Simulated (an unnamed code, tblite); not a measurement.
Forces on Au(NCMe)H (C2H4AuN) at its B3LYP-D4/def2-SVP geometry. Total charge 0; singlet.

In the def2 sets Au takes a core potential; there is no spin–orbit coupling. The xTB rows come from tblite.

GFN1-xTB (tblite), largest force 1.00 eV/Å:

```xyz
8
positions Å, forces eV/Å
Au   -0.010    2.071   -2.150   -0.004    0.289   -0.306
N     0.000    0.602   -0.617    0.001   -0.405    0.419
C     0.003   -0.200    0.213   -0.003    0.544   -0.566
C     0.006   -1.212    1.258    0.000   -0.006    0.005
H     0.317   -2.182    0.841   -0.091    0.296    0.109
H    -1.003   -1.314    1.685    0.294    0.043   -0.137
H     0.706   -0.925    2.058   -0.204   -0.070   -0.247
H    -0.019    3.159   -3.289    0.006   -0.690    0.724
```

GFN2-xTB (tblite), largest force 1.50 eV/Å:

```
Au -0.007 0.625 -0.660
N 0.003 -0.523 0.544
C -0.003 0.217 -0.230
C -0.001 0.297 -0.308
H -0.093 0.351 0.062
H 0.302 0.092 -0.190
H -0.210 -0.024 -0.303
H 0.009 -1.034 1.085
```

PBE-D4/def2-TZVP (unnamed code), largest force 0.90 eV/Å:

```
Au 0.001 -0.245 0.253
N -0.003 0.621 -0.645
C 0.001 -0.467 0.482
C -0.001 0.108 -0.111
H -0.015 0.048 0.022
H 0.051 0.005 -0.021
H -0.035 -0.014 -0.040
H 0.001 -0.056 0.060
```

Wall-clock times with 8 atoms in the input: PBE-D4/def2-TZVP single point in the unnamed code, 1.6 s on 4 threads, on Arm Neoverse V1. The hosts were shared, so the times are rough. The unnamed code was a development build.
